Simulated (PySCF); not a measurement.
TiF4(en), C2H8F4N2Ti (singlet state).
Bonds: Ti1–F2, Ti1–F3, Ti1–N4, Ti1–N7, Ti1–F16, Ti1–F17, N4–C5, C5–C6, C6–N7. Hydrogens: H8, H9 on N4; H10, H11 on C5; H12, H13 on C6; H14, H15 on N7.

Computed with PySCF, TDDFT CAM-B3LYP/def2-SVPD, vertical, gas phase, core orbitals frozen in the response. Isolated species at its PBE0-D3(BJ)/def2-SVP geometry, gas phase.

```
state  λ (nm)  E (eV)       f  symmetry     main configurations (H = HOMO, L = LUMO)
   S1   211.7    5.86   0.020         B                                    H→L (97%)
   S2   207.0    5.99  0.0051         A                                  H-1→L (95%)
   S3   204.2    6.07  0.0035         B                                  H→L+1 (90%)
   S4   203.9    6.08  0.0001         –                   H-1→L+1 (84%), H→L+2 (10%)
   S5   201.4    6.16  0.0000         –                    H→L+2 (88%), H-1→L+1 (9%)
   S6   194.5    6.37   0.017         B                                H-1→L+2 (89%)
   S7   179.8    6.90  0.0000         –                     H-2→L (74%), H-4→L (23%)
   S8   176.9    7.01  0.0009         –                                  H-3→L (93%)
   S9   174.2    7.12  0.0001         –                   H-3→L+1 (77%), H-5→L (19%)
  S10   172.0    7.21  0.0001         –     H-2→L+2 (63%), H-4→L+2 (18%), H-5→L (8%)
  S11   171.3    7.24  0.0001         –  H-3→L+2 (48%), H-2→L+1 (39%), H-4→L+1 (10%)
  S12   167.7    7.39  0.0046         A  H-3→L+2 (40%), H-2→L+1 (28%), H-6→L+2 (18%)
  S13   166.8    7.43   0.010         B                                H-5→L+1 (80%)
  S14   165.9    7.48   0.014         B     H-5→L (50%), H-6→L+1 (18%), H-2→L+2 (9%)
  S15   165.7    7.48  0.0001         –                                H-5→L+2 (96%)
```

Triplets, Tamm–Dancoff:

```json
{"state": "T1", "E (eV)": "5.67", "λ (nm)": "218.6", "main configurations (H = HOMO, L = LUMO)": "H→L (97%)"}
{"state": "T2", "E (eV)": "5.77", "λ (nm)": "215.0", "main configurations (H = HOMO, L = LUMO)": "H-1→L (96%)"}
{"state": "T3", "E (eV)": "5.92", "λ (nm)": "209.6", "main configurations (H = HOMO, L = LUMO)": "H→L+1 (90%)"}
{"state": "T4", "E (eV)": "5.99", "λ (nm)": "206.9", "main configurations (H = HOMO, L = LUMO)": "H-1→L+1 (73%), H→L+2 (22%)"}
```

The lowest singlet lies at 5.86 eV (212 nm, ultraviolet) and is weak; its leading configuration is HOMO→LUMO (97%). The lowest level is also the most intense of those listed (f = 0.020). S3/S4 and S14/S15 lie within about 0.01 eV of each other in each set. For S1 the Löwdin share of titanium is at most 7% in HOMO and 78% in LUMO (ligand-to-metal charge transfer by this measure). Orbital energies (eV): HOMO-3 -12.04, HOMO-2 -11.92, HOMO-1 -10.48, HOMO -10.41, LUMO -0.62, LUMO+1 -0.40, LUMO+2 -0.25. Weighted by f, the mean energy of these states is 6.61 eV. Of the 15 states listed, 3 reach f = 0.01 and 7 stay under 0.0005. Symmetry labels in C2 follow from the direction of the transition dipole and are given only for states with f of 0.002 or more. Singlets were solved by full linear response, triplets in the Tamm–Dancoff approximation.

On 2 threads of an AMD EPYC 7R43, no GPU (shared host), this took 2.4 min wall, 5.3 min CPU (with the writing of density and orbital grids) and 1.7 GiB of memory at its peak.
